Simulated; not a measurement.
Total energies of Ge(NCO)H3 (CH3GeNO) from the program at r2SCAN-D4/def2-TZVPD, gas phase (1 Eh = 27.2114 eV = 2625.5 kJ/mol). The reference geometry is relaxed at r2SCAN-D4/def2-SVP.

Cartesian coordinates in Å:
```
Ge 1.059 -0.202 -0.054
N -0.721 -0.008 0.267
C -1.866 0.333 0.130
O -2.997 0.641 0.041
H 1.228 -0.805 -1.452
H 1.588 -1.143 1.028
H 1.709 1.183 0.040
```

```
                 state   geometry  energy (Eh)
      charge 0 singlet  reference  -2246.88170
     charge -1 doublet  reference  -2246.84957
free Ge atom (triplet)          –  -2076.90354
 free N atom (quartet)          –    -54.58108
 free C atom (triplet)          –    -37.83299
 free O atom (triplet)          –    -75.05928
 free H atom (doublet)          –     -0.49993
```

**Question.** Work out the vertical electron affinity, to the doublet.

**Answer.** E(charge 0 singlet) − E(charge -1 doublet) = -2246.88170 − (-2246.84957) = -0.03213 Eh = -0.87 eV; negative, so the extra electron isn't bound.

**Question.** What is the binding energy per atom against free atoms?

**Answer.** Atoms: 1 × (-2076.90354) + 1 × (-54.58108) + 1 × (-37.83299) + 1 × (-75.05928) + 3 × (-0.49993) = -2245.87668 Eh. Binding: -2245.87668 − (-2246.88170) = 1.00502 Eh = 27.35 eV, or 3.91 eV for each of 7 atoms (no zero-point energy, no counterpoise term).

At r2SCAN-D4/def2-TZVPD the highest occupied level of the charge -1 doublet lies above zero (up to 2.27 eV). By energy differences it is unbound by 0.87 eV (vertical, against the charge 0 singlet, at r2SCAN-D4/def2-TZVPD) and held by the finite basis.

Cost: of two timed runs behind this (r2SCAN-D4/def2-TZVPD single point; inputs of 7 atoms), the shorter took 1.4 s of wall time and the longer 12 s, on 4 threads of Intel Xeon Platinum 8581C. Launch command: `dft run in.yaml --threads 4 --pin off --events-out ev --progress --plain --max-ram 3916MiB`. The hosts were shared with other jobs. The program was a development build.
